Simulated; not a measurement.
The gradient vanishes at this geometry of H3S2Si2 (charge +1).

```xyz
7

S      0.3088     0.0877     1.6443
Si     1.4466    -0.4395     0.0286
S      0.2665    -0.2650    -1.6327
Si    -1.1363     0.3448    -0.0225
H      2.8524    -0.8644     0.0562
H     -2.2345    -0.6214     0.0957
H     -1.5036     1.7579    -0.1698
```
Charge +1, spin multiplicity 1.

Is this stationary point a minimum or a saddle point for B3LYP (VWN5)/def2-TZVP, restricted as run? Give the evidence from the Hessian.

Minimum. Harmonic wavenumbers (cm⁻¹): 148, 320, 399, 438, 490, 568, 574, 593, 604, 703, 835, 934 (the lowest ones).
